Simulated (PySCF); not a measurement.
Calculation: PySCF with M06-2X/def2-TZVP // PBE0-D3(BJ)/def2-TZVP.

```python
import json, numpy as np
from pyscf import gto, dft
from fastk import lowrank_exchange
atoms = """
Br     2.004552    -0.380622    -0.000006
Ga    -0.002108     0.772183    -0.000001
Br    -2.002445    -0.391562     0.000008
"""
def scf(charge, spin, dm0=None):
    mol = gto.M(atom=atoms, basis='def2-tzvp', ecp={}, charge=charge, spin=spin, verbose=4, max_memory=5040)
    mf = dft.KS(mol, xc='m062x').density_fit(auxbasis="def2-universal-jkfit")
    mf.grids.level = 4
    mf.conv_tol = 1e-8
    mf.max_cycle = 60
    mf.kernel(dm0)
    if not mf.converged:
        mf = mf.newton().run(mf.mo_coeff, mf.mo_occ).undo_soscf()
    return mf
mf = scf(0, 1)
lowrank_exchange(mf)  # same exchange matrices as the stock routine, built faster for response steps
mo, _, stable, _ = mf.stability(return_status=True)
if not stable:
    mf.kernel(mf.make_rdm1(mo, mf.mo_occ))
e, occ = np.ravel(mf.mo_energy), np.ravel(mf.mo_occ)
ev = 27.211386245988
occupied, empty = np.sort(e[occ > 0]) * ev, np.sort(e[occ == 0]) * ev
print("highest occupied levels (eV):", np.round(occupied[-6:], 3))
print("lowest empty levels (eV):", np.round(empty[:6], 3))
res = dict(converged=bool(mf.converged), energy=mf.e_tot, dispersion=float(mf.get_dispersion()) if mf.do_disp() else 0.0, nlc=bool(mf.do_nlc()), nao=mf.mol.nao, cycles=mf.cycles,
           occupied=occupied[-8:].tolist(), empty=empty[:8].tolist(), dipole=mf.dip_moment().tolist(), s2=float(mf.spin_square()[0]),
           mulliken=mf.mulliken_pop(verbose=3)[1].tolist(), meta_lowdin=mf.mulliken_meta(verbose=3)[1].tolist())
res["spin_pop"] = mf.mulliken_spin_pop(verbose=3)[1].tolist()
json.dump(res, open("result.json", "w"))
```

Output (fastk is a local helper that only speeds up exchange builds; the second block of atomic charges is the meta-Löwdin one):

```
nuclear repulsion = 657.974791399174
number of shells = 48
number of NR pGTOs = 306
number of NR cGTOs = 144
basis = def2-tzvp
ecp = {}

******** <class 'pyscf.df.df_jk.DFUKS'> ********
method = DFUKS
initial guess = minao
damping factor = 0
level_shift factor = 0
DIIS = <class 'pyscf.scf.diis.CDIIS'>
diis_start_cycle = 1
diis_space = 8
diis_damp = 0
SCF conv_tol = 1e-08
SCF conv_tol_grad = None
SCF max_cycles = 60
direct_scf = False
number electrons alpha = 51  beta = 50
XC library pyscf.dft.libxc version 7.1.2
    S. Lehtola, C. Steigemann, M. J. T. Oliveira, and M. A. L. Marques,  SoftwareX 7, 1–5 (2018)
XC functionals = m062x
    Y. Zhao and D. G. Truhlar,  Theor. Chem. Acc. 120, 215 (2008)
    Y. Zhao and D. G. Truhlar,  Theor. Chem. Acc. 120, 215 (2008)
radial grids:
    Treutler-Ahlrichs [JCP 102, 346 (1995); DOI:10.1063/1.469408] (M4) radial grids

becke partition: Becke, JCP 88, 2547 (1988); DOI:10.1063/1.454033
grids dens level: 4
symmetrized grids: False
small_rho_cutoff = 0
tot grids = 90752
******** <class 'pyscf.df.df.DF'> ********
auxbasis = def2-universal-jkfit
init E= -7070.81577615682
  alpha nocc = 51  HOMO = -0.17601027586088  LUMO = -0.0308060821676657
  beta  nocc = 50  HOMO = -0.359524966481443  LUMO = -0.176010275860881

WARN: HOMO -0.17601027586088 >= LUMO -0.176010275860881

cycle= 1 E= -7073.27170873484  delta_E= -2.46  |g|= 0.384  |ddm|= 1.51
  alpha nocc = 51  HOMO = -0.308766282344552  LUMO = -0.104355982969371
  beta  nocc = 50  HOMO = -0.338666351203766  LUMO = -0.19265788926991
  HOMO = -0.308766282345  LUMO = -0.19265788927  gap/eV = 3.15947
cycle= 2 E= -7073.26813877696  delta_E= 0.00357  |g|= 0.451  |ddm|= 0.792
  alpha nocc = 51  HOMO = -0.285108842610426  LUMO = -0.0553431157316799
  beta  nocc = 50  HOMO = -0.356444955534075  LUMO = -0.142945615484478
  HOMO = -0.28510884261  LUMO = -0.142945615484  gap/eV = 3.86846
cycle= 3 E= -7073.33064328831  delta_E= -0.0625  |g|= 0.0457  |ddm|= 0.315
  alpha nocc = 51  HOMO = -0.284110418210085  LUMO = -0.0514764695605416
  beta  nocc = 50  HOMO = -0.357042648130558  LUMO = -0.135911347271646
  HOMO = -0.28411041821  LUMO = -0.135911347272  gap/eV = 4.03270
cycle= 4 E= -7073.3311780956  delta_E= -0.000535  |g|= 0.00938  |ddm|= 0.0418
  alpha nocc = 51  HOMO = -0.285524211185361  LUMO = -0.0510078914079823
  beta  nocc = 50  HOMO = -0.357840623944434  LUMO = -0.135078534740967
  HOMO = -0.285524211185  LUMO = -0.135078534741  gap/eV = 4.09384
cycle= 5 E= -7073.33131716243  delta_E= -0.000139  |g|= 0.00331  |ddm|= 0.0354
  alpha nocc = 51  HOMO = -0.286079943141128  LUMO = -0.0517707078801806
  beta  nocc = 50  HOMO = -0.357086610928947  LUMO = -0.136181925590609
  HOMO = -0.286079943141  LUMO = -0.136181925591  gap/eV = 4.07893
cycle= 6 E= -7073.33133470213  delta_E= -1.75e-05  |g|= 0.00137  |ddm|= 0.013
  alpha nocc = 51  HOMO = -0.28622538902206  LUMO = -0.051724666495975
  beta  nocc = 50  HOMO = -0.357410015110337  LUMO = -0.135951767351453
  HOMO = -0.286225389022  LUMO = -0.135951767351  gap/eV = 4.08915
cycle= 7 E= -7073.33133713634  delta_E= -2.43e-06  |g|= 0.000436  |ddm|= 0.00383
  alpha nocc = 51  HOMO = -0.286246958129181  LUMO = -0.0518209790909303
  beta  nocc = 50  HOMO = -0.35736004275677  LUMO = -0.136145144401315
  HOMO = -0.286246958129  LUMO = -0.136145144401  gap/eV = 4.08448
cycle= 8 E= -7073.33133740187  delta_E= -2.66e-07  |g|= 0.000194  |ddm|= 0.00124
  alpha nocc = 51  HOMO = -0.286219206816725  LUMO = -0.0517972876322759
  beta  nocc = 50  HOMO = -0.357365372594813  LUMO = -0.136137154246931
  HOMO = -0.286219206817  LUMO = -0.136137154247  gap/eV = 4.08394
cycle= 9 E= -7073.33133744373  delta_E= -4.19e-08  |g|= 4.87e-05  |ddm|= 0.000388
  alpha nocc = 51  HOMO = -0.286229311761917  LUMO = -0.0518127328055256
  beta  nocc = 50  HOMO = -0.357372079381496  LUMO = -0.136152505762941
  HOMO = -0.286229311762  LUMO = -0.136152505763  gap/eV = 4.08380
cycle= 10 E= -7073.33133744795  delta_E= -4.22e-09  |g|= 1.4e-05  |ddm|= 0.000141
  alpha nocc = 51  HOMO = -0.286226522887367  LUMO = -0.0518123946519173
  beta  nocc = 50  HOMO = -0.357370142857091  LUMO = -0.136155912851298
  HOMO = -0.286226522887  LUMO = -0.136155912851  gap/eV = 4.08363
Extra cycle  E= -7073.33133744815  delta_E= -2.07e-10  |g|= 9.84e-06  |ddm|= 2.98e-05
converged SCF energy = -7073.33133744815  <S^2> = 0.75395538  2S+1 = 2.0039515
uhf_internal: lowest eigs of H = [0.21911898 0.23282622 0.24097013]
<class 'pyscf.df.df_jk.DFUKS'> wavefunction is stable in the internal stability analysis
highest occupied levels (eV): [-10.25   -9.969  -9.88   -9.825  -9.725  -7.789]
lowest empty levels (eV): [-3.705 -1.41  -1.406  0.04   0.624  1.378]
Dipole moment(X, Y, Z, Debye): -0.00445,  1.63606, -0.00000
 ** Mulliken atomic charges   ( Nelec_alpha | Nelec_beta ) **
charge of  0Br =     -0.26567  (    17.70821     17.55746 )
charge of  1Ga =      0.53134  (    15.58358     14.88508 )
charge of  2Br =     -0.26567  (    17.70821     17.55746 )
 ** Mulliken pop alpha/beta on meta-lowdin orthogonal AOs **
 ** Mulliken atomic charges   ( Nelec_alpha | Nelec_beta ) **
charge of  0Br =     -0.24067  (    17.69778     17.54289 )
charge of  1Ga =      0.48135  (    15.60444     14.91421 )
charge of  2Br =     -0.24068  (    17.69778     17.54290 )
 ** Mulliken Spin Density (per atom)  **
spin density of  0 Br =      0.15075
spin density of  1 Ga =      0.69851
spin density of  2 Br =      0.15075
```

Cost: very roughly 6 core-minutes.
